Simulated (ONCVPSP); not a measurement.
## PBE ONCV dataset for hydrogen, non-relativistic all-electron reference.

ONCVPSP 4.0.1 was run on this input:

```
# ATOM AND REFERENCE CONFIGURATION
# atsym  z   nc   nv     iexc    psfile
  H 1.00    0    1        4      upf
#
#   n    l    f
    1    0    1.00
#
# PSEUDOPOTENTIAL AND OPTIMIZATION
# lmax
    1
#
#   l,   rc,      ep,       ncon, nbas, qcut
    0    0.95    0.00    4    9    6.00
    1    0.95    0.25    5    8    6.90
#
# LOCAL POTENTIAL
# lloc, lpopt,  rc(5),   dvloc0
    4    3    0.60    0.00
#
# VANDERBILT-KLEINMAN-BYLANDER PROJECTORs
# l, nproj, debl
    0    1    1.70
    1    2    2.10
#
# MODEL CORE CHARGE
# icmod, fcfact, rcfact
    0    0.00    0.00
#
# LOG DERIVATIVE ANALYSIS
# epsh1, epsh2, depsh
   -2.00    5.00    0.02
#
# OUTPUT GRID
# rlmax, drl
    6.00    0.01
#
# TEST CONFIGURATIONS
# ncnf
    1
# nvcnf
#   n    l    f
    1
    1    0    0.50
#
```

Command:

```bash
oncvpspnr.x < H.dat > H.out
```

The program printed (shortened: citation, most of the input echo, consistency checks and plot data are left out):

```
ONCVPSP  (Optimized Norm-Conservinng Vanderbilt PSeudopotential)
scalar-relativistic version 4.0.1

#   n    l    f        energy (Ha)
    1    0    1.00    -2.3859990E-01

Reference configufation results
  iterations    20
  all-electron total energy (Ha)   -4.58928593D-01

Begin loop to  construct optimized pseudo wave functions
and semi-local pseudopoentials for all angular momenta

Calculating optimized projector #   1

 for l=   0

    Fraction of norm inside rc  0.269270
    Optimizing pswf for qcut=   5.99 a_B^-1,  ecut=  17.97 Ha
    Residual kinetic energy error=  7.51D-04 Ha

    Energy error per electron        Cutoff
         Ha          eV             Ha
         0.01000     0.27211        8.35
         0.00100     0.02721       16.78
         0.00010     0.00272       94.16
         0.00001     0.00027      254.02

   Wellstate for l =  1  n =  2
     eigenvalue =   0.2500
     asymptotic potential =   0.7500
     half-point radius =  4.9730

   Wellstate for l =  1  n =  3
     eigenvalue =   2.3500
     asymptotic potential =   2.8500
     half-point radius =  2.5958

Calculating optimized projector #   1

 for l=   1

    Fraction of norm inside rc  0.010867
    Optimizing pswf for qcut=   6.92 a_B^-1,  ecut=  23.95 Ha
    Residual kinetic energy error=  4.34D-06 Ha

    Energy error per electron        Cutoff
         Ha          eV             Ha
         0.01000     0.27211        1.34
         0.00100     0.02721        3.56
         0.00010     0.00272        9.21
         0.00001     0.00027       19.34

Calculating optimized projector #   2

 for l=   1

    Fraction of norm inside rc  0.088576
    Optimizing pswf for qcut=   6.92 a_B^-1,  ecut=  23.95 Ha
    Residual kinetic energy error=  8.44D-05 Ha

    Energy error per electron        Cutoff
         Ha          eV             Ha
         0.01000     0.27211        6.22
         0.00100     0.02721       11.87
         0.00010     0.00272       23.24
         0.00001     0.00027       35.09

Construct Vanderbilt / Kleinmman-Bylander projectors

B matrix Hermiticity error, ll=   1
   1   2   -3.4316E-10

  Orthonormal projector coefficients -1.6241E+01 -3.0567E-01

Pseudoatom total energy   -0.458568

Diagnostic tests using Vanderbilt-Kleinman-Bylander pseudopotentials
  1 or more projectors used as specified by nproj input data

   l    rcore       rmatch      e in        delta e   norm test  slope test

   0   0.9502639   0.9791160  -0.2385999  -0.0000000   1.0000000   1.0000011

   1   0.9502639   0.9791160   0.2500000  -0.0000000   1.0000000   1.0000000
   1   0.9502639   0.9791160   2.3500000   0.0000000   1.0000000   1.0000000

 Testing for bound ghosts
   n   l    E NL Schr. Eq   E Basis Diag.   E Cutoff

   1   0       -0.238600       -0.126352    288.52

 Testing for highly-localized positive-energy ghosts
       l    <radius>/rc     E Basis Diag.   E Cutoff

Test configuration 0

   n   l     f        eae           eps        diff
   1   0  1.0000   -0.23859990   -0.23859991   -1.67D-08

    Total energies and differences
      AE_ref= -4.58928593D-01  AE_tst= -4.58928593D-01  dif=  0.00D+00
      PS_ref= -4.58567728D-01  PS_tst= -4.58567728D-01  dif=  5.00D-16
      PSP excitation error= -5.00D-16

Test configuration 1

   n   l     f        eae           eps        diff
   1   0  0.5000   -0.46600727   -0.46577096    2.36D-04

    Total energies and differences
      AE_ref= -4.58928593D-01  AE_tst= -2.83942758D-01  dif=  1.75D-01
      PS_ref= -4.58567728D-01  PS_tst= -2.83624364D-01  dif=  1.75D-01
      PSP excitation error=  4.25D-05
```

oncvpspnr.x prints “scalar-relativistic version” in its banner although the run is non-relativistic.

The run took about 1.1 s on one core of a shared server CPU.
